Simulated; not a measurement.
`CC(F)[SiH2]F` → `C[Si](C)(F)F`  (isomerisation)

Gas-phase electronic energies from the program, PBE0-D4/def2-TZVP geometries. CCSD(T)/CBS is the MP2 limit (def2-TZVPP, def2-QZVPP) plus CCSD(T) − MP2 in def2-TZVPP, frozen cores. DFT in def2-TZVPP. B3LYP here is the variant with VWN-RPA as its local correlation; programs differ in this. One conformer a species, not always the lowest.

```csv
level,ΔE (eV),difference from CCSD(T)/CBS
PBE-D4,-3.19,0.19
r2SCAN-D4,-3.38,0.00
B3LYP-D4,-3.27,0.11
ωB97M-V,-3.34,0.04
B2PLYP,-3.34,0.04
PBE0,-3.28,0.10
B3LYP,-3.26,0.12
HF/def2-TZVPP,-3.31,0.07
MP2/def2-TZVPP,-3.47,-0.09
SCS-MP2/def2-TZVPP,-3.36,0.02
CCSD(T)/def2-TZVPP,-3.35,0.03
MP2/def2-QZVPP,-3.50,-0.12
SCS-MP2/def2-QZVPP,-3.39,-0.01
HF/CBS(def2),-3.34,0.04
MP2/CBS(def2),-3.51,-0.13
CCSD/CBS(def2),-3.40,-0.02
CCSD(T)/CBS,-3.38,0
```

Largest T1 diagnostic among the species: 0.011.

From PBE to PBE0 (25 % exact exchange), in def2-TZVPP and without D4, ΔE moves by −0.10 eV.

CCSD(T)/CBS has its own doubt, a few kJ/mol and more with outer-core shells, so smaller differences from it don't rank the levels.

Wall-clock times of runs on species here (11 atoms): PBE-D4/def2-TZVPP single point (2 runs), 2 to 2.3 s each; CCSD(T)/def2-TZVPP single point (2 runs), 2.2 to 2.7 min each. They ran on 4 threads of Arm Neoverse V2. The hosts were shared with other jobs. The program was a development build.
